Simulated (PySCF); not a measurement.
Isomers of C3H10OSi2, one GFN2-xTB conformer each. Single-point energies are computed at PBE0/pcSseg-1 (PySCF, gas phase, no added dispersion term), electronic only.

**Question.** Rank them by PBE0/pcSseg-1 energy, lowest first (kJ/mol).
A. `[CH3:1][O:2][SiH:3]1[CH2:4][SiH2:5][CH2:6]1` with C1–O2–Si3–C4 -76°
B. `[CH3:1][O:2][SiH2:3][C@H:4]1[CH2:5][SiH2:6]1` with C1–O2–Si3–C4 179°, O2–Si3–C4–C5 -173°

**Answer.** A (0.0), B (130.2).

As drawn, the lower has a four-membered ring, which the higher lacks; the higher has a three-membered ring, which the lower lacks. GFN2-xTB itself gives, in the same order: 0.0, 41.7. Both levels put the same isomer lowest.

**Question.** Which frontier levels, dipoles and rotational constants go with these structures?

**Answer.** 
| SMILES | HOMO (eV, PBE0/pcSseg-1) | LUMO (eV) | dipole (D) | A, B, C (MHz) |
| --- | --- | --- | --- | --- |
| CO[SiH]1C[SiH2]C1 | -7.60 | 0.39 | 1.34 | 5091, 1353, 1248 |
| CO[SiH2][C@H]1C[SiH2]1 | -6.85 | 0.27 | 0.43 | 5602, 1091, 985.7 |

Run times: of two timed runs behind this (PBE0/pcSseg-1 NMR shielding; inputs of 16 atoms), the shorter needed 27 s of wall time and the longer 82 s, on one thread of Intel Xeon at 2.5 GHz (where recorded). Some hosts were shared, so the times are rough.
